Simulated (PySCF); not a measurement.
This PySCF input asks for the NMR shieldings of SMILES C=C[Se]/C=[C]1\C[CH2][GeH2]1, C$_{6}$H$_{10}$GeSe; the geometry comes from GFN2-xTB.

```python
import basis_set_exchange as bse
import numpy as np
from pyscf import gto, dft
from pyscf.prop import nmr

atoms = """
C     3.357445    0.514005    1.053800
C     3.274120   -0.671458    0.474633
Se    1.779628   -1.390060   -0.448352
C     0.376731   -0.295180    0.244546
C    -0.801092   -0.157716   -0.339546
C    -1.251162   -0.728123   -1.660892
C    -2.460126    0.176420   -1.982338
Ge   -2.447165    0.892973   -0.119746
H     2.544884    1.220946    1.057815
H     4.259618    0.821723    1.555588
H     4.109833   -1.357863    0.455779
H     0.618162    0.159704    1.195033
H    -0.458819   -0.709602   -2.414241
H    -1.556401   -1.768686   -1.533403
H    -3.334302   -0.364460   -2.337326
H    -2.208662    0.931327   -2.725512
H    -2.338182    2.379955    0.134784
H    -3.473267    0.352411    0.848201
"""
names = dict.fromkeys(["C", "Se", "Ge", "H"], "pcSseg-1")
basis = {el: gto.basis.parse(bse.get_basis(n, elements=[el], fmt="nwchem")) for el, n in names.items()}
mol = gto.M(atom=atoms, basis=basis, charge=0, verbose=0)
mf = dft.RKS(mol, xc="PBE0")
mf.grids.level = 2
mf.grids.alignment = dft.numint.BLKSIZE   # the property module wants whole blocks of grid points
mf.conv_tol = 1e-9
mf.kernel()

calc = nmr.RKS(mf)   # GIAO
C = mf.mo_coeff
Co = C[:, mf.mo_occ > 0]
resp = mf.gen_response(singlet=True, hermi=2)
def vind(x):   # induced exchange potential for any number of trial vectors
    d = np.einsum("pi,xij,qj->xpq", C, 2 * x.reshape(-1, C.shape[1], Co.shape[1]), Co, optimize=True)
    return np.einsum("xpq,pi,qj->xij", resp(d - d.transpose(0, 2, 1)), C, Co, optimize=True).ravel()
mo1, _ = nmr.rhf.solve_mo1(calc, with_cphf=vind)
sigma = calc.kernel(mo1)
for i, s in enumerate(sigma):   # ppm
    print("%2d %-2s %9.2f" % (i, mol.atom_pure_symbol(i), np.trace(s) / 3))
```

**Question.** What does it print?

**Answer.** 
```
 0 C      66.43
 1 C      43.58
 2 Se   1400.85
 3 C      49.20
 4 C      32.76
 5 C     147.26
 6 C     173.42
 7 Ge   1455.11
 8 H      26.17
 9 H      25.88
10 H      24.93
11 H      25.29
12 H      28.83
13 H      28.73
14 H      29.97
15 H      29.67
16 H      26.52
17 H      26.47
```

These numbers come from an equivalent density-fitted implementation of the same equations, which agrees with the script to about 0.01 ppm for H and up to a few tenths of a ppm for heavy atoms, so last digits may differ.

Relativistic effects, spin–orbit coupling among them, are left out; they matter for Ge, Se and for the light atoms bonded to it.

Size and cost of the density-fitted run: 234 basis functions, 3.5 min wall time (3 min CPU) on 1 thread of an Intel Xeon, shared host; peak memory 1.1 GiB.
